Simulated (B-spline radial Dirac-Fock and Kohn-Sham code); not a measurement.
**5p1/2 photoionisation of At⁷⁺ near threshold**

System: astatine as At⁷⁺, [Xe] 4f14 5d10. The computed 5p1/2 threshold is 242.2 eV; without correlation, outer thresholds are uncertain by 1 to 2 eV.

Input of the calculation (task.json; shells as n, l, electrons):

```json
{"items": [{
  "Z": 85,
  "q": 7,
  "cfg": [[1, 0, 2], [2, 0, 2], [2, 1, 6], [3, 0, 2], [3, 1, 6], [3, 2, 10], [4, 0, 2], [4, 1, 6], [4, 2, 10], [4, 3, 14], [5, 0, 2], [5, 1, 6], [5, 2, 10]],
  "A": 210,
  "rrms": 5.5391,
  "do": ["binding", "quiet", "photo", "scan"],
  "hv": [60, 80, 192.0, 300, 600, 2000, 2980.0, 2984.4, 3860.0, 5910.0, 9251.7, 16800.0, 23100.0, 32200.0, 38800.0, 59318.2]
}]}
```

Launch: `python xray_run.py task.json out`

The computed values come from a radial B-spline solver: the independent-particle Dirac-Slater model, thresholds from Dirac-Fock. Interchannel coupling and autoionising resonances are not included, so magnitudes near threshold are approximate.

Problem. How do σ and β run from threshold to 400 eV kinetic energy?

Solution. The cross section shows no minimum in this range. It is largest at the lowest energy, 0.0894 Mb. β ranges from -0.07 (at 104.7 eV) to 0.90.

```
kinetic energy (eV)  σ (Mb)      β
                1.5  0.0894   0.90
                2.3  0.0885   0.88
                3.7  0.0871   0.84
                5.7  0.0849   0.79
                9.0  0.0817   0.72
               14.0  0.0771   0.62
               21.9  0.0708   0.49
               34.2  0.0628   0.32
               53.5  0.0531   0.13
               83.7  0.0433  -0.03
              130.9  0.0346  -0.06
              204.6  0.0276   0.13
              319.9  0.0219   0.52
```
